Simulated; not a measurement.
Consider the ligand exchange at the Si–C bond: `C#C[SiH2][GeH3]` + H₂S → `S[SiH2][GeH3]` + `C#C`.

Gas-phase electronic energies from the program, PBE0-D4/def2-TZVP geometries. CBS: MP2 limit from def2 TZ/QZ plus the TZ coupled-cluster correction, frozen cores. This one scheme is used for every species. Functionals use def2-TZVPP. For Ge outer-core shells are correlated without core-valence functions, which leaves a few kJ/mol of doubt a bond. Scalar relativity is left out up to krypton. One conformer a species, not always the lowest.

| level | ΔE (kcal/mol) |
| --- | --- |
| PBE-QIDH | -4.6 |
| PBE | -4.7 |
| r2SCAN | -4.4 |
| MP2/def2-SVP | -3.1 |

Q: What does CCSD(T)/CBS give? (Estimate.)

A: the program gave: -4.6 kcal/mol. The listed levels differ from it by 0.0, -0.1, 0.2, 1.5 kcal/mol.

Largest T1 diagnostic among the species: 0.013.

Leaving LDA and LC-ωPBE aside and taking each functional with its dispersion term where it has one, the values, not all of them listed here, spread over 1.3 kcal/mol, from PBE0-D4 to B2PLYP. At CCSD(T), def2-SVP lies +1.7 kcal/mol from the extrapolated value and def2-TZVPP +1.0 kcal/mol.

CCSD(T)/CBS has its own doubt, a few kJ/mol and more with outer-core shells, so smaller differences from it don't rank the levels.

Wall-clock times of runs on species here (3 to 10 atoms): CCSD(T)/def2-SVP single point (4 runs), 0.15 to 8.5 s each; CCSD(T)/def2-TZVPP single point (4 runs), 0.3 s to 3.4 min each. They ran on 2 to 4 threads of Arm Neoverse N1 (where recorded). Some hosts were shared, so the times are rough. The program was a development build.
